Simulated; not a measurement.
Calculated with an electronic-structure code (gas phase, PBE0-D4/def2-TZVP geometries, no zero-point term in ΔE). CCSD(T)/CBS adds triple-zeta CCSD(T) − MP2 to the extrapolated MP2 energy (def2 sets, frozen cores). Functionals use def2-TZVPP. B3LYP here is the variant with VWN-RPA as its local correlation; programs differ in this. One conformer a species, not always the lowest. Close contacts that the SMILES don't draw, and that count in the energies: Cl···B 2.13 Å in `BC(Cl)CC`.

Consider the formal exchange of groups at a C–C bond: `BC(Cl)CC` + `CCCC(C)O` → `CCCC(O)CCC` + `BCCl`.

`BC(Cl)CC`:

Cartesian coordinates in Å:
```
B 0.940 -1.536 0.517
C 0.846 -0.006 0.238
Cl 2.387 -0.509 -0.668
C -0.176 0.592 -0.684
C -1.467 0.841 0.085
H 0.351 -2.279 -0.212
H 1.499 -1.932 1.493
H 1.190 0.679 1.012
H -0.360 -0.097 -1.512
H 0.191 1.530 -1.112
H -1.870 -0.091 0.489
H -2.224 1.281 -0.567
H -1.308 1.528 0.921
```

`CCCC(C)O`:

Cartesian coordinates in Å:
```
C 0.083 -0.811 -2.399
C 0.395 0.015 -1.164
C -0.194 -0.584 0.103
C 0.194 0.136 1.387
C -0.330 1.551 1.463
O -0.325 -0.542 2.521
H 0.508 -0.363 -3.300
H 0.486 -1.824 -2.309
H -0.997 -0.900 -2.550
H 1.482 0.110 -1.049
H 0.014 1.032 -1.302
H -1.288 -0.610 0.037
H 0.137 -1.629 0.183
H 1.295 0.164 1.448
H -0.077 1.990 2.430
H -1.418 1.557 1.359
H 0.101 2.175 0.679
H -0.067 -1.466 2.463
```

`CCCC(O)CCC`:

```xyz
24

C    -3.347   -0.358   -1.092
C    -1.909    0.085   -0.879
C    -0.959   -1.093   -0.724
C     0.515   -0.732   -0.581
O     1.024   -0.133   -1.764
C     0.817    0.119    0.644
C     2.303    0.283    0.912
C     2.592    1.186    2.099
H    -3.703   -0.953   -0.246
H    -3.438   -0.975   -1.990
H    -4.019    0.496   -1.204
H    -1.600    0.702   -1.732
H    -1.856    0.730    0.005
H    -1.059   -1.749   -1.596
H    -1.259   -1.685    0.149
H     1.079   -1.668   -0.494
H     0.602    0.724   -1.868
H     0.330   -0.331    1.518
H     0.358    1.109    0.518
H     2.746   -0.705    1.084
H     2.785    0.678    0.013
H     3.666    1.284    2.276
H     2.190    2.190    1.937
H     2.139    0.796    3.015
```

`BCCl`:

```xyz
7

B     0.680    0.352    0.540
C    -0.394   -0.201   -0.429
Cl   -1.821   -0.977    0.307
H     1.637    0.873    0.043
H     0.585    0.275    1.726
H     0.066   -0.928   -1.109
H    -0.753    0.606   -1.078
```

```csv
level,ΔE (kJ/mol),difference from CCSD(T)/CBS
PBE-D4,34.5,9.1
r2SCAN-D4,31.3,5.9
PBE0-D4,28.9,3.5
B3LYP-D4,22.9,-2.5
ωB97X-V,19.6,-5.8
ωB97M-V,24.4,-1.0
B2PLYP,25.0,-0.4
PBE,34.5,9.1
r2SCAN,31.9,6.5
PBE0,29.0,3.6
B3LYP,22.3,-3.1
HF/def2-TZVPP,2.5,-22.9
MP2/def2-TZVPP,31.0,5.6
SCS-MP2/def2-TZVPP,24.7,-0.7
CCSD/def2-TZVPP,20.4,-5.0
CCSD(T)/def2-TZVPP,25.9,0.5
HF/def2-QZVPP,2.4,-23.0
MP2/def2-QZVPP,30.7,5.3
SCS-MP2/def2-QZVPP,24.2,-1.2
HF/CBS(def2),2.4,-23.0
MP2/CBS(def2),30.5,5.1
CCSD/CBS(def2),19.8,-5.6
CCSD(T)/CBS,25.4,0
```

Largest T1 diagnostic among the species: 0.010.

From PBE to PBE0 (25 % exact exchange), in def2-TZVPP and without D4, ΔE moves by −5.5 kJ/mol. In def2-TZVPP, CCSD(T) changes the Hartree–Fock value by +23.5 kJ/mol (the triples alone add +5.5 kJ/mol) and MP2 changes it by +28.6 kJ/mol.

CCSD(T)/CBS has its own doubt, a few kJ/mol and more with outer-core shells, so smaller differences from it don't rank the levels.

Wall times of runs on species here (7 to 24 atoms): PBE-D4/def2-TZVPP single point (4 runs), 1.6 to 5 s each on 2 to 4 threads, plus one NVIDIA H100 GPU for 2 of the runs; r2SCAN-D4/def2-TZVPP single point (4 runs), 3.2 to 8.5 s each on 2 to 4 threads, plus one NVIDIA H100 GPU for 2 of the runs; wB97X-V/def2-TZVPP single point (4 runs), 4.9 to 9 s each on 2 to 4 threads, plus one NVIDIA H100 GPU for 2 of the runs; wB97M-V/def2-TZVPP single point (4 runs), 4.8 to 14 s each on 2 to 4 threads, plus one NVIDIA H100 GPU for 2 of the runs; PBE0-D4/def2-TZVP relaxation (4 runs), 11 to 28 s each on 2 to 4 threads, plus one NVIDIA H100 GPU for 2 of the runs; PBE0-D4/def2-TZVP vibrational analysis, 53 s on 2 threads. They ran on AMD EPYC 7R13 or Arm Neoverse V1. The hosts and some GPUs were shared with other jobs. The program was a development build.
